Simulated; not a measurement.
# Molecular dynamics of ClF2H3OSi

The input (input.yaml):

```yaml
crystal:
  periodic: [false, false, false]
  atoms:
    - { symbol: Si, position_ang: [-0.027266, 0.250532, 0.033394] }
    - { symbol: O, position_ang: [-0.200428, 0.259933, 1.789398] }
    - { symbol: H, position_ang: [-0.374457, -0.42988, 2.422614] }
    - { symbol: F, position_ang: [1.370334, -0.278528, -0.529317] }
    - { symbol: Cl, position_ang: [-1.149941, 1.455404, -1.184584] }
    - { symbol: F, position_ang: [-0.867707, -1.119445, -0.112487] }
    - { symbol: H, position_ang: [0.774251, 1.603911, 0.64809] }
    - { symbol: H, position_ang: [0.489813, 1.154176, 1.591092] }
basis:
  gaussian: { orbitals: def2-SVP }
hamiltonian:
  xc: hf
md:
  timestep: 0.5
  n_steps: 200
  ensemble: nve
  temperature: 100.0
  initial_velocities: maxwell_boltzmann
  seed: 9247
```

Run as:

```bash
$ dft run input.yaml --threads 1 --pin off --max-ram 2048MiB --backend cpu --events-out ev --progress --plain --runs-dir out
```

It starts at the highest image of a converged band. Of that band: Neighbouring images differ by up to 2.4 eV, so the band resolves the path poorly. A vibrational analysis at the climbing image gives one clearly imaginary mode, 1871i cm⁻¹: a first-order saddle point.

Output, in part (one step line in 3, the closing report, with atoms numbered from 0):

```
md step     0: t =     0.00 fs  T =   100.0 K  F+E_penalty+E_count = -27852.39026888 eV  E_kin = 0.077556 eV  conserved = -27852.31271288 eV  (34 SCF iters)
md step     3: t =     1.50 fs  T =    89.5 K  F+E_penalty+E_count = -27852.38206888 eV  E_kin = 0.069421 eV  conserved = -27852.31264780 eV  (35 SCF iters)
md step     6: t =     3.00 fs  T =    68.7 K  F+E_penalty+E_count = -27852.36581748 eV  E_kin = 0.053261 eV  conserved = -27852.31255617 eV  (28 SCF iters)
md step     9: t =     4.50 fs  T =    53.0 K  F+E_penalty+E_count = -27852.35364824 eV  E_kin = 0.041124 eV  conserved = -27852.31252421 eV  (26 SCF iters)
md step    12: t =     6.00 fs  T =    48.8 K  F+E_penalty+E_count = -27852.35037400 eV  E_kin = 0.037831 eV  conserved = -27852.31254251 eV  (27 SCF iters)
md step    15: t =     7.50 fs  T =    52.4 K  F+E_penalty+E_count = -27852.35322211 eV  E_kin = 0.040620 eV  conserved = -27852.31260258 eV  (26 SCF iters)
md step    18: t =     9.00 fs  T =    55.0 K  F+E_penalty+E_count = -27852.35523328 eV  E_kin = 0.042656 eV  conserved = -27852.31257760 eV  (27 SCF iters)
md step    21: t =    10.50 fs  T =    61.5 K  F+E_penalty+E_count = -27852.36018008 eV  E_kin = 0.047735 eV  conserved = -27852.31244474 eV  (34 SCF iters)
md step    24: t =    12.00 fs  T =    96.2 K  F+E_penalty+E_count = -27852.38683109 eV  E_kin = 0.074607 eV  conserved = -27852.31222371 eV  (34 SCF iters)
md step    27: t =    13.50 fs  T =   202.3 K  F+E_penalty+E_count = -27852.46872442 eV  E_kin = 0.156858 eV  conserved = -27852.31186645 eV  (34 SCF iters)
md step    30: t =    15.00 fs  T =   437.3 K  F+E_penalty+E_count = -27852.65157756 eV  E_kin = 0.339163 eV  conserved = -27852.31241483 eV  (33 SCF iters)
md step    33: t =    16.50 fs  T =   720.0 K  F+E_penalty+E_count = -27852.87265198 eV  E_kin = 0.558422 eV  conserved = -27852.31423010 eV  (23 SCF iters)
md step    36: t =    18.00 fs  T =  1026.1 K  F+E_penalty+E_count = -27853.10683536 eV  E_kin = 0.795814 eV  conserved = -27852.31102161 eV  (22 SCF iters)
md step    39: t =    19.50 fs  T =  1598.3 K  F+E_penalty+E_count = -27853.55564683 eV  E_kin = 1.239605 eV  conserved = -27852.31604154 eV  (22 SCF iters)
md step    42: t =    21.00 fs  T =  1911.8 K  F+E_penalty+E_count = -27853.79525913 eV  E_kin = 1.482706 eV  conserved = -27852.31255291 eV  (23 SCF iters)
md step    45: t =    22.50 fs  T =  2292.2 K  F+E_penalty+E_count = -27854.09132007 eV  E_kin = 1.777727 eV  conserved = -27852.31359321 eV  (23 SCF iters)
md step    48: t =    24.00 fs  T =  2584.4 K  F+E_penalty+E_count = -27854.32057381 eV  E_kin = 2.004364 eV  conserved = -27852.31620989 eV  (22 SCF iters)
md step    51: t =    25.50 fs  T =  2648.7 K  F+E_penalty+E_count = -27854.36631523 eV  E_kin = 2.054260 eV  conserved = -27852.31205546 eV  (24 SCF iters)
md step    54: t =    27.00 fs  T =  2807.7 K  F+E_penalty+E_count = -27854.49354027 eV  E_kin = 2.177511 eV  conserved = -27852.31602909 eV  (33 SCF iters)
md step    57: t =    28.50 fs  T =  2662.8 K  F+E_penalty+E_count = -27854.37701505 eV  E_kin = 2.065135 eV  conserved = -27852.31188013 eV  (33 SCF iters)
md step    60: t =    30.00 fs  T =  2694.1 K  F+E_penalty+E_count = -27854.40324294 eV  E_kin = 2.089460 eV  conserved = -27852.31378341 eV  (34 SCF iters)
md step    63: t =    31.50 fs  T =  2672.4 K  F+E_penalty+E_count = -27854.38661163 eV  E_kin = 2.072570 eV  conserved = -27852.31404164 eV  (37 SCF iters)
md step    66: t =    33.00 fs  T =  2715.3 K  F+E_penalty+E_count = -27854.41830342 eV  E_kin = 2.105870 eV  conserved = -27852.31243340 eV  (38 SCF iters)
md step    69: t =    34.50 fs  T =  2951.0 K  F+E_penalty+E_count = -27854.60319085 eV  E_kin = 2.288649 eV  conserved = -27852.31454140 eV  (37 SCF iters)
md step    72: t =    36.00 fs  T =  3068.5 K  F+E_penalty+E_count = -27854.69148239 eV  E_kin = 2.379773 eV  conserved = -27852.31170930 eV  (38 SCF iters)
md step    75: t =    37.50 fs  T =  3391.0 K  F+E_penalty+E_count = -27854.94501474 eV  E_kin = 2.629900 eV  conserved = -27852.31511487 eV  (37 SCF iters)
md step    78: t =    39.00 fs  T =  3477.6 K  F+E_penalty+E_count = -27855.01075922 eV  E_kin = 2.697057 eV  conserved = -27852.31370177 eV  (22 SCF iters)
md step    81: t =    40.50 fs  T =  3547.4 K  F+E_penalty+E_count = -27855.06589343 eV  E_kin = 2.751200 eV  conserved = -27852.31469336 eV  (22 SCF iters)
md step    84: t =    42.00 fs  T =  3531.4 K  F+E_penalty+E_count = -27855.05311589 eV  E_kin = 2.738792 eV  conserved = -27852.31432438 eV  (36 SCF iters)
md step    87: t =    43.50 fs  T =  3360.1 K  F+E_penalty+E_count = -27854.91767157 eV  E_kin = 2.605939 eV  conserved = -27852.31173237 eV  (27 SCF iters)
md step    90: t =    45.00 fs  T =  3375.0 K  F+E_penalty+E_count = -27854.93284523 eV  E_kin = 2.617534 eV  conserved = -27852.31531147 eV  (27 SCF iters)
md step    93: t =    46.50 fs  T =  3173.2 K  F+E_penalty+E_count = -27854.77273322 eV  E_kin = 2.461021 eV  conserved = -27852.31171270 eV  (37 SCF iters)
md step    96: t =    48.00 fs  T =  3151.4 K  F+E_penalty+E_count = -27854.75918636 eV  E_kin = 2.444064 eV  conserved = -27852.31512261 eV  (37 SCF iters)
md step    99: t =    49.50 fs  T =  3052.2 K  F+E_penalty+E_count = -27854.68025887 eV  E_kin = 2.367127 eV  conserved = -27852.31313160 eV  (36 SCF iters)
md step   102: t =    51.00 fs  T =  2958.8 K  F+E_penalty+E_count = -27854.60637165 eV  E_kin = 2.294733 eV  conserved = -27852.31163833 eV  (34 SCF iters)
md step   105: t =    52.50 fs  T =  3072.2 K  F+E_penalty+E_count = -27854.69838923 eV  E_kin = 2.382703 eV  conserved = -27852.31568652 eV  (33 SCF iters)
md step   108: t =    54.00 fs  T =  2970.8 K  F+E_penalty+E_count = -27854.61483839 eV  E_kin = 2.304068 eV  conserved = -27852.31077073 eV  (33 SCF iters)
md step   111: t =    55.50 fs  T =  3101.7 K  F+E_penalty+E_count = -27854.72152891 eV  E_kin = 2.405539 eV  conserved = -27852.31598995 eV  (34 SCF iters)
md step   114: t =    57.00 fs  T =  3034.9 K  F+E_penalty+E_count = -27854.66667421 eV  E_kin = 2.353751 eV  conserved = -27852.31292281 eV  (32 SCF iters)
md step   117: t =    58.50 fs  T =  2981.3 K  F+E_penalty+E_count = -27854.62475034 eV  E_kin = 2.312157 eV  conserved = -27852.31259288 eV  (34 SCF iters)
md step   120: t =    60.00 fs  T =  2994.2 K  F+E_penalty+E_count = -27854.63861573 eV  E_kin = 2.322182 eV  conserved = -27852.31643353 eV  (33 SCF iters)
md step   123: t =    61.50 fs  T =  2733.8 K  F+E_penalty+E_count = -27854.43085867 eV  E_kin = 2.120191 eV  conserved = -27852.31066770 eV  (33 SCF iters)
md step   126: t =    63.00 fs  T =  2705.3 K  F+E_penalty+E_count = -27854.41411955 eV  E_kin = 2.098145 eV  conserved = -27852.31597452 eV  (36 SCF iters)
md step   129: t =    64.50 fs  T =  2485.6 K  F+E_penalty+E_count = -27854.23965195 eV  E_kin = 1.927768 eV  conserved = -27852.31188443 eV  (37 SCF iters)
md step   132: t =    66.00 fs  T =  2463.4 K  F+E_penalty+E_count = -27854.22289320 eV  E_kin = 1.910479 eV  conserved = -27852.31241381 eV  (37 SCF iters)
md step   135: t =    67.50 fs  T =  2566.6 K  F+E_penalty+E_count = -27854.30636262 eV  E_kin = 1.990562 eV  conserved = -27852.31580080 eV  (37 SCF iters)
md step   138: t =    69.00 fs  T =  2530.8 K  F+E_penalty+E_count = -27854.27381689 eV  E_kin = 1.962777 eV  conserved = -27852.31104026 eV  (37 SCF iters)
md step   141: t =    70.50 fs  T =  2710.5 K  F+E_penalty+E_count = -27854.41827849 eV  E_kin = 2.102148 eV  conserved = -27852.31613097 eV  (37 SCF iters)
md step   144: t =    72.00 fs  T =  2618.5 K  F+E_penalty+E_count = -27854.34293822 eV  E_kin = 2.030840 eV  conserved = -27852.31209780 eV  (38 SCF iters)
md step   147: t =    73.50 fs  T =  2673.2 K  F+E_penalty+E_count = -27854.38663948 eV  E_kin = 2.073196 eV  conserved = -27852.31344338 eV  (22 SCF iters)
md step   150: t =    75.00 fs  T =  2692.5 K  F+E_penalty+E_count = -27854.40340346 eV  E_kin = 2.088219 eV  conserved = -27852.31518430 eV  (23 SCF iters)
md step   153: t =    76.50 fs  T =  2631.6 K  F+E_penalty+E_count = -27854.35262416 eV  E_kin = 2.040933 eV  conserved = -27852.31169130 eV  (38 SCF iters)
md step   156: t =    78.00 fs  T =  2764.5 K  F+E_penalty+E_count = -27854.45917818 eV  E_kin = 2.144064 eV  conserved = -27852.31511467 eV  (37 SCF iters)
md step   159: t =    79.50 fs  T =  2716.4 K  F+E_penalty+E_count = -27854.41822205 eV  E_kin = 2.106746 eV  conserved = -27852.31147563 eV  (36 SCF iters)
md step   162: t =    81.00 fs  T =  2901.7 K  F+E_penalty+E_count = -27854.56445363 eV  E_kin = 2.250455 eV  conserved = -27852.31399908 eV  (37 SCF iters)
md step   165: t =    82.50 fs  T =  2990.3 K  F+E_penalty+E_count = -27854.63335528 eV  E_kin = 2.319174 eV  conserved = -27852.31418078 eV  (36 SCF iters)
md step   168: t =    84.00 fs  T =  3073.7 K  F+E_penalty+E_count = -27854.69711138 eV  E_kin = 2.383840 eV  conserved = -27852.31327118 eV  (38 SCF iters)
md step   171: t =    85.50 fs  T =  3211.5 K  F+E_penalty+E_count = -27854.80548510 eV  E_kin = 2.490732 eV  conserved = -27852.31475358 eV  (37 SCF iters)
md step   174: t =    87.00 fs  T =  3157.8 K  F+E_penalty+E_count = -27854.76082123 eV  E_kin = 2.449095 eV  conserved = -27852.31172630 eV  (37 SCF iters)
md step   177: t =    88.50 fs  T =  3285.5 K  F+E_penalty+E_count = -27854.86310397 eV  E_kin = 2.548125 eV  conserved = -27852.31497856 eV  (33 SCF iters)
md step   180: t =    90.00 fs  T =  3199.8 K  F+E_penalty+E_count = -27854.79459000 eV  E_kin = 2.481601 eV  conserved = -27852.31298900 eV  (33 SCF iters)
md step   183: t =    91.50 fs  T =  3182.3 K  F+E_penalty+E_count = -27854.78260431 eV  E_kin = 2.468073 eV  conserved = -27852.31453166 eV  (33 SCF iters)
md step   186: t =    93.00 fs  T =  3124.6 K  F+E_penalty+E_count = -27854.73709670 eV  E_kin = 2.423284 eV  conserved = -27852.31381281 eV  (33 SCF iters)
md step   189: t =    94.50 fs  T =  2987.3 K  F+E_penalty+E_count = -27854.62823077 eV  E_kin = 2.316796 eV  conserved = -27852.31143484 eV  (34 SCF iters)
md step   192: t =    96.00 fs  T =  3087.6 K  F+E_penalty+E_count = -27854.70978976 eV  E_kin = 2.394630 eV  conserved = -27852.31515976 eV  (33 SCF iters)
md step   195: t =    97.50 fs  T =  3013.7 K  F+E_penalty+E_count = -27854.64859261 eV  E_kin = 2.337274 eV  conserved = -27852.31131871 eV  (34 SCF iters)
md step   198: t =    99.00 fs  T =  3162.6 K  F+E_penalty+E_count = -27854.76818458 eV  E_kin = 2.452806 eV  conserved = -27852.31537872 eV  (33 SCF iters)
md step   200: t =   100.00 fs  T =  3223.8 K  F+E_penalty+E_count = -27854.81515932 eV  E_kin = 2.500256 eV  conserved = -27852.31490334 eV  (35 SCF iters)
Total energy: -27854.81515932 eV, -1023.6455764332 hartree
Atom 0 at    -0.246657    -0.034891     0.081791 Å, force     1.076687    -2.907367    -2.983164 eV/Å
Atom 1 at    -0.646534     0.109228     1.584938 Å, force     0.879353     0.454075     2.391363 eV/Å
Atom 2 at    -0.036646     0.403685     2.251862 Å, force    -0.402544    -0.114956    -0.006495 eV/Å
Atom 3 at     1.306706    -0.293114    -0.370014 Å, force    -1.484070     1.119496     1.068761 eV/Å
Atom 4 at    -1.083789     1.487448    -0.910105 Å, force     0.060000     0.323056    -0.559678 eV/Å
Atom 5 at    -0.825771    -1.472396    -0.381512 Å, force    -0.129455     1.125683     0.089255 eV/Å
Atom 6 at     5.954161     8.692595    -1.528158 Å, force     0.402826     0.938266    -0.304852 eV/Å
Atom 7 at     6.247751     9.376677    -1.750200 Å, force    -0.402797    -0.938253     0.304809 eV/Å
Dipole moment:     0.176738     0.412093     0.504175 e Å
```

The run went to its last step. The conserved energy stayed within 0.5 meV per atom of its start (net change -0.27 meV per atom), so the integration is sound. The kinetic energy rose, since the run started high on the potential surface and went downhill. It ends in pieces (ClF2HOSi + H2), so much of that is their flight and rotation, not heat. A run of 0.1 ps of so small a system gives no equilibrium averages. The orbitals stay closed-shell, which can raise the energy where a bond breaks towards radicals; this wasn't checked here.

Between its relaxed ends the band would form Si1–H7, O2–H8 and break Si1–O2, H7–H8. These pairs go: Si1–H7 1.69 → 10.83 Å, O2–H8 1.15 → 12.02 Å, Si1–O2 1.76 → 1.56 Å, H7–H8 1.08 → 0.78 Å. In the last frame they stand as before the step (other bonds may differ from the relaxed reactants and products). It ends as ClF2HOSi + H2. Pairs count as bonded within 1.25 times the sum of covalent radii (0.12 Å more for H–H).

Last frame:

```xyz
8
Properties=species:S:1:pos:R:3
Si -0.247 -0.035 0.082
O -0.646 0.109 1.585
H -0.037 0.404 2.252
F 1.307 -0.293 -0.370
Cl -1.084 1.487 -0.910
F -0.826 -1.472 -0.382
H 5.954 8.693 -1.528
H 6.248 9.377 -1.750
```

Time of the run: 4.6 min on 1 thread of Intel(R) Xeon(R) Platinum 8488C (Sapphire Rapids), on a shared host, peak memory 0.19 GiB.
